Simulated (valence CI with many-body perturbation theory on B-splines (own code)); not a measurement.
# E1 line list for Cn XXX

Level of theory: configuration interaction combined with many-body perturbation theory (CI+MBPT): five valence electrons over a frozen Dirac-Fock core [Xe] 4f14 5d10, radial functions for each j: 7 s, 7 p, 7 d, 7 f, 4 g, 2 h, with the one-electron correlation potential Σ1, the two-electron term Σ2, the three-electron term Σ3, Breit, model QED; selected CI, second order for the rest, scaled by the run's own slope (own B-spline code, finite nucleus).

No measured spectrum was set against this ion. As an estimate, large intervals hold to a few tenths of a per cent, small ones and those within an open d or f shell to about a per cent. Among the levels kept, up to 890 cm⁻¹ of a level comes from second order outside the variational space, and about a tenth of that is noise between levels of different J, which matters for small intervals. The start configuration was taken from a lighter ion of the sequence.

Lines 1 to 50 of 523 in falling wavelength, among levels below 215520 cm⁻¹, chosen from the strongest by gf and those to the six lowest levels. Wavelengths and rates use the calculated energies. Electric multipoles are in the length gauge, E1 and E2 with the static RPA response of the core. Weak lines are less certain than strong ones. Lines between different terms over intervals too small for the method are left out, as are lines whose strength nearly cancels. Where a level lies close to another of its J and parity, the split of strength between their lines is uncertain. The highest levels of a list are the least certain.

Levels are named by their leading jj configuration (3d3/2^4 stands for four electrons in 3d with j = 3/2), which in mixed levels can hold well under half, so a name can repeat and another be missing. Letters in brackets count levels of one name in rising energy.

| λ vac (Å) | Upper | Lower | A (s⁻¹) | S (a.u.) |
| --- | --- | --- | --- | --- |
| 12630 | (5f5/2^3 5f7/2^2) J=13/2 [f] | (5f5/2^2 5f7/2^2 6s) J=11/2 [h] | 4.81e+01 | 6.69e-04 |
| 10050 | (5f5/2^3 5f7/2 6s) J=11/2 [c] | (5f5/2^4 5f7/2) J=11/2 [b] | 1.46e+02 | 8.79e-04 |
| 8390 | (5f5/2^2 5f7/2^2 6s) J=13/2 [d] | (5f5/2^3 5f7/2^2) J=13/2 [d] | 1.25e+02 | 5.08e-04 |
| 6514 | (5f5/2^3 5f7/2 6s) J=9/2 [c] | (5f5/2^4 5f7/2) J=11/2 [b] | 7.05e+02 | 9.62e-04 |
| 6412 | (5f5/2^3 5f7/2^2) J=9/2 [h] | (5f5/2^2 5f7/2^2 6s) J=11/2 [f] | 3.82e+02 | 4.97e-04 |
| 6101 | (5f5/2^2 5f7/2^2 6s) J=13/2 [g] | (5f5/2^2 5f7/2^3) J=15/2 [b] | 4.22e+02 | 6.63e-04 |
| 6027 | (5f5/2^3 5f7/2 6s) J=3/2 [c] | (5f5/2^4 5f7/2) J=5/2 [b] | 1.69e+03 | 7.29e-04 |
| 5683 | (5f5/2^2 5f7/2^2 6s) J=15/2 [c] | (5f5/2^3 5f7/2^2) J=15/2 [c] | 2.47e+02 | 3.58e-04 |
| 5452 | (5f5/2^2 5f7/2^2 6s) J=5/2 [e] | (5f5/2^3 5f7/2^2) J=7/2 [e] | 5.36e+02 | 2.57e-04 |
| 5297 | (5f5/2^2 5f7/2^2 6s) J=7/2 [f] | (5f5/2^2 5f7/2 6s^2) J=5/2 [b] | 4.06e+02 | 2.38e-04 |
| 5219 | (5f5/2^2 5f7/2^2 6s) J=11/2 [e] | (5f5/2^3 5f7/2^2) J=13/2 [d] | 2.01e+03 | 1.69e-03 |
| 4979 | (5f5/2^3 5f7/2 6s) J=11/2 [b] | (5f5/2^4 5f7/2) J=11/2 [a] | 5.75e+02 | 4.20e-04 |
| 4966 | (5f5/2^2 5f7/2^2 6s) J=11/2 [c] | (5f5/2^3 5f7/2^2) J=9/2 [d] | 3.26e+02 | 2.37e-04 |
| 4838 | (5f5/2^3 5f7/2 6s) J=11/2 [c] | (5f5/2^4 5f7/2) J=9/2 [b] | 6.42e+02 | 4.30e-04 |
| 4799 | (5f5/2^4 5f7/2) J=3/2 [a] | (5f5/2^4 6s) J=3/2 | 3.16e+02 | 6.90e-05 |
| 4676 | (5f5/2 5f7/2^2 6s^2) J=13/2 | (5f5/2^2 5f7/2^2 6s) J=15/2 [d] | 4.65e+02 | 3.29e-04 |
| 4490 | (5f5/2^2 5f7/2^2 6s) J=13/2 [f] | (5f5/2^3 5f7/2^2) J=13/2 [d] | 7.27e+02 | 4.55e-04 |
| 4457 | (5f5/2^2 5f7/2^2 6s) J=11/2 [e] | (5f5/2^3 5f7/2^2) J=11/2 [e] | 6.74e+02 | 3.54e-04 |
| 4434 | (5f5/2^3 5f7/2 6s) J=9/2 [a] | (5f5/2^4 5f7/2) J=7/2 [a] | 9.14e+01 | 3.93e-05 |
| 4389 | (5f5/2^2 5f7/2^2 6s) J=13/2 [g] | (5f5/2^2 5f7/2^3) J=13/2 [a] | 4.62e+02 | 2.70e-04 |
| 4332 | (5f5/2^2 5f7/2^2 6s) J=3/2 [d] | (5f5/2^3 5f7/2^2) J=5/2 [d] | 2.56e+03 | 4.11e-04 |
| 4112 | (5f5/2^3 5f7/2 6s) J=13/2 [b] | (5f5/2^4 5f7/2) J=13/2 | 5.83e+02 | 2.80e-04 |
| 4084 | (5f5/2^2 5f7/2^3) J=15/2 [c] | (5f5/2^2 5f7/2^2 6s) J=15/2 [d] | 4.44e+02 | 2.39e-04 |
| 4015 | (5f5/2^2 5f7/2^2 6s) J=13/2 [e] | (5f5/2^3 5f7/2^2) J=11/2 [d] | 5.20e+02 | 2.33e-04 |
| 3974 | (5f5/2^2 5f7/2^2 6s) J=13/2 [c] | (5f5/2^3 5f7/2^2) J=13/2 [c] | 5.95e+02 | 2.58e-04 |
| 3835 | (5f5/2^3 5f7/2 6s) J=9/2 [c] | (5f5/2^4 5f7/2) J=9/2 [b] | 1.30e+03 | 3.61e-04 |
| 3825 | (5f5/2^3 5f7/2^2) J=17/2 [c] | (5f5/2^2 5f7/2^2 6s) J=15/2 [b] | 2.17e+03 | 1.08e-03 |
| 3774 | (5f5/2^3 5f7/2 6s) J=15/2 [b] | (5f5/2^4 5f7/2) J=13/2 | 4.23e+02 | 1.79e-04 |
| 3709 | (5f5/2^3 5f7/2^2) J=5/2 [g] | (5f5/2^2 5f7/2^2 6s) J=3/2 [d] | 1.23e+03 | 1.85e-04 |
| 3600 | (5f5/2^2 5f7/2^2 6s) J=1/2 [c] | (5f5/2^3 5f7/2^2) J=1/2 [b] | 5.59e+03 | 2.57e-04 |
| 3545 | (5f5/2^2 5f7/2^2 6s) J=9/2 [f] | (5f5/2^3 5f7/2^2) J=7/2 [c] | 1.42e+03 | 3.13e-04 |
| 3529 | (5f5/2^2 5f7/2^2 6s) J=15/2 [c] | (5f5/2^3 5f7/2^2) J=17/2 [b] | 7.19e+02 | 2.49e-04 |
| 3519 | (5f5/2^2 5f7/2^2 6s) J=13/2 [e] | (5f5/2^3 5f7/2^2) J=15/2 [c] | 6.40e+02 | 1.93e-04 |
| 3513 | (5f5/2^2 5f7/2^2 6s) J=5/2 [f] | (5f5/2^3 5f7/2^2) J=5/2 [e] | 1.83e+03 | 2.35e-04 |
| 3493 | (5f5/2^3 5f7/2 6s) J=9/2 [d] | (5f5/2^4 5f7/2) J=9/2 [b] | 8.12e+02 | 1.71e-04 |
| 3401 | (5f5/2^4 5f7/2) J=7/2 [c] | (5f5/2^3 5f7/2 6s) J=5/2 [d] | 1.02e+03 | 1.59e-04 |
| 3339 | (5f5/2^2 5f7/2^2 6s) J=9/2 [d] | (5f5/2^3 5f7/2^2) J=9/2 [d] | 1.25e+03 | 2.29e-04 |
| 3222 | (5f5/2^2 5f7/2^2 6s) J=11/2 [g] | (5f5/2^3 5f7/2^2) J=11/2 [e] | 1.55e+03 | 3.07e-04 |
| 3135 | (5f5/2^3 5f7/2 6s) J=7/2 [a] | (5f5/2^4 5f7/2) J=7/2 [a] | 3.01e+02 | 3.67e-05 |
| 3114 | (5f5/2^2 5f7/2^2 6s) J=11/2 [d] | (5f5/2^3 5f7/2^2) J=11/2 [c] | 1.73e+03 | 3.09e-04 |
| 3088 | (5f5/2^3 5f7/2 6s) J=13/2 [b] | (5f5/2^4 5f7/2) J=15/2 | 1.36e+03 | 2.76e-04 |
| 3072 | (5f5/2^2 5f7/2^2 6s) J=15/2 [e] | (5f5/2^3 5f7/2^2) J=13/2 [d] | 3.88e+03 | 8.88e-04 |
| 3068 | (5f5/2^2 5f7/2 6s^2) J=11/2 [b] | (5f5/2^3 5f7/2 6s) J=13/2 [c] | 1.75e+03 | 2.99e-04 |
| 3037 | (5f5/2^2 5f7/2 6s^2) J=9/2 [a] | (5f5/2^3 5f7/2 6s) J=11/2 [c] | 1.54e+03 | 2.14e-04 |
| 3035 | (5f5/2^2 5f7/2^2 6s) J=7/2 [b] | (5f5/2^3 5f7/2^2) J=7/2 [b] | 1.75e+03 | 1.93e-04 |
| 3033 | (5f5/2^3 5f7/2^2) J=11/2 [c] | (5f5/2^3 5f7/2 6s) J=9/2 [c] | 1.90e+03 | 3.14e-04 |
| 3012 | (5f5/2^2 5f7/2 6s^2) J=5/2 [b] | (5f5/2^3 5f7/2 6s) J=7/2 [e] | 1.79e+03 | 1.45e-04 |
| 2991 | (5f5/2^2 5f7/2^3) J=15/2 [c] | (5f5/2^2 5f7/2^2 6s) J=13/2 [c] | 8.61e+02 | 1.82e-04 |
| 2930 | (5f5/2^2 5f7/2^2 6s) J=13/2 [f] | (5f5/2^3 5f7/2^2) J=15/2 [c] | 2.44e+03 | 4.24e-04 |
| 2904 | (5f5/2^2 5f7/2^2 6s) J=11/2 [d] | (5f5/2^3 5f7/2^2) J=13/2 [c] | 1.26e+03 | 1.83e-04 |

Timing: the calculation behind this took 22 min (wall time) on one thread of Intel Xeon at 2.3 GHz. The host was shared with other jobs.
